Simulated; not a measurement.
All-electron atom: Pu LXIV in [Ar] 3d10 4s2 4p1. Method: Dirac Kohn-Sham, PBE, spin-unpolarised, spherical densities, finite nucleus; open shells fill j = l - 1/2 first; Fermi nuclear charge, rms radius 5.8948 fm; computed with a radial shooting solver on a logarithmic mesh with Libxc functionals.

Normalised radial functions P(r) = r R(r) (large component), r in bohr:

r           3p1/2   3d3/2   3d5/2
0.001547   0.1719  0.0009  0.0002
0.001967   0.2161  0.0014  0.0005
0.002501   0.2733  0.0025  0.0009
0.003154   0.3446  0.0042  0.0018
0.004009   0.4398  0.0072  0.0035
0.005056   0.5576  0.0124  0.0066
0.006428   0.7113  0.0217  0.0128
0.008171   0.9005  0.0382  0.0245
0.01031    1.1156  0.0658  0.0452
0.0131     1.3593  0.1146  0.0838
0.01652    1.5872  0.1936  0.1491
0.021      1.7607  0.3265  0.2634
0.0267     1.7849  0.5357  0.4496
0.03367    1.5642  0.8341  0.7240
0.0428     0.9875  1.2565  1.1248
0.05441    0.0327  1.7774  1.6360
0.06862   -1.1289  2.3044  2.1748
0.08724   -2.2691  2.7341  2.6447
0.11      -2.9228  2.8679  2.8402
0.1399    -2.8560  2.5900  2.6294
0.1778    -2.1197  1.9308  2.0121
0.2242    -1.1910  1.1568  1.2392
0.285     -0.4608  0.5055  0.5591
0.3624    -0.1147  0.1503  0.1724
0.457     -0.0177  0.0292  0.0350
0.5809    -0.0013  0.0029  0.0037
0.7326    0.0000  0.0001  0.0002
0.9314    0.0000  0.0000  0.0000

3p1/2: eigenvalue -9186.7 eV, 1 radial node at r = 0.0548 bohr, <r> = 0.131 bohr, 90 % of the charge inside 0.198 bohr. 3d3/2: eigenvalue -7631.8 eV, 0 radial nodes, <r> = 0.128 bohr, 90 % of the charge inside 0.197 bohr. 3d5/2: eigenvalue -7420.3 eV, 0 radial nodes, <r> = 0.133 bohr, 90 % of the charge inside 0.203 bohr.

The run behind this took 0.09 s of wall time on one thread (processor not recorded).
